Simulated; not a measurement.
Results of a calculation; reference values are marked as such.
Ionisation of Po+, [Hg] 6p3, to Po2+, [Hg] 6p2, under several functionals. Dirac Kohn-Sham, spin-unpolarised, spherical densities, finite nucleus; open shells fill j = l - 1/2 first; a radial shooting solver on a logarithmic mesh with Libxc functionals. The NIST Atomic Spectra Database gives 19 eV (semi-empirical). Rank these functionals by the error of their Delta-SCF ionisation energy: SOGGA; HCTH/407; exchange-only B88.

Answer. From best to worst: HCTH/407 15.840 eV (-3.460); SOGGA 15.657 eV (-3.643); exchange-only B88 14.870 eV (-4.430). Spin polarisation and multiplet splitting are left out, so open shells lie too high by an amount that depends on their filling.

Beside tabulated values, note that spin-unpolarised runs miss the spin-polarisation part of the exchange energy of open shells.

Run times: 6 timed runs behind this took 0.16 to 0.18 s of wall time each (median 0.16 s), on one thread (processor not recorded).
